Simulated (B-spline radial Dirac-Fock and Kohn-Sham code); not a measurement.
## Binding energies of At⁵³⁺ at several levels of theory

System: At⁵³⁺ in the configuration [Ar] 3d10 4s2 4p2.

The density-functional columns are spherical, spin-unpolarised Dirac-Kohn-Sham results without Breit or QED terms: −ε is minus the orbital energy of the initial state and ΔSCF the difference of two total energies. The reference in the last column comes from ΔSCF Dirac-Fock with Breit, self-energy and vacuum polarisation, finite nucleus, configuration average. All numbers are from a B-spline atomic structure program, in eV; a selection of levels is shown. The Kohn-Sham columns are given as differences from the reference. For the 1s level of heavy atoms much of the gap between ΔSCF and the reference is the Breit and QED part, -559.4 eV here; for other levels the error of the functional can be larger.

```
level  LDA −ε − DF  LDA ΔSCF − DF  Dirac-Fock
   1s       -167.9         +550.7     98741.4
   2s       -210.1          -44.4     20461.2
2p1/2       -146.6          +58.5     19760.5
2p3/2       -173.3           -0.2     17180.7
   3s       -124.6          -55.3      7139.3
3p1/2        -99.2          -25.8      6831.2
3p3/2        -98.1          -31.0      6218.1
3d3/2        -72.3           +4.9      5741.3
3d5/2        -74.7           +0.2      5612.9
   4s        -25.2          +10.4      3442.3
   4p        -26.7           +7.9      3180.3
```

Values without a named source are computed, but for edge energies of neutral atoms, which are taken from tables.
